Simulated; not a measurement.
H$_{4}$F$_{2}$Ga$_{2}$, singlet, geometry from GFN2-xTB (such geometries of metal compounds can be far from the true shape); HF/def2-SV(P).

The input:
Input:
```yaml
crystal:
  periodic: [false, false, false]
  atoms:
    - {symbol: Ga, position_ang: [1.56446201, 0.01320108, 0.00068489]}
    - {symbol: Ga, position_ang: [-1.56446201, -0.01320108, -0.00068489]}
    - {symbol: F, position_ang: [-0.01047728, 1.24119614, 0.00902794]}
    - {symbol: H, position_ang: [2.15845771, 0.00795785, 1.41089961]}
    - {symbol: H, position_ang: [2.15951905, 0.02847765, -1.40900930]}
    - {symbol: F, position_ang: [0.01047728, -1.24119614, -0.00902794]}
    - {symbol: H, position_ang: [-2.15951905, -0.02847765, 1.40900930]}
    - {symbol: H, position_ang: [-2.15845771, -0.00795785, -1.41089961]}
basis:
  gaussian:
    orbitals: def2-SV_P_.json
    point_charges:
      - {charge: -1.0, position_ang: [-0.7908, 1.2230, 5.3852]}
hamiltonian:
  xc: hf
```
The basis file holds def2-SV(P) in the JSON format of the Basis Set Exchange.

Question: Predict the main parts of the log of this run.

Answer: 
```
Functional definition: HF
1018 factors; integrals over basis functions are off by at most 3.6e-4 eV
mean field evaluation 1: about -110125.8581 eV, gradient 3.6e1 eV
mean field evaluation 2: about -110125.9721 eV, gradient 3.6e1 eV
mean field evaluation 4: about -110128.7191 eV, gradient 2.1e0 eV
mean field evaluation 8: about -110128.7555 eV, gradient 2.0e-1 eV
mean field -110128.75557267 eV, -4047.1571193442 hartree, gradient 2.6e-5 eV, S^2 0.000000; 0 other end points of the search recorded, 0 dependent functions left out
reference -110128.75557267 eV, -4047.1571193442 hartree; 42, 42 occupied and 58, 58 virtual orbitals, 1018 factors
Total energy: -110128.75557267 eV, -4047.1571193442 hartree
```
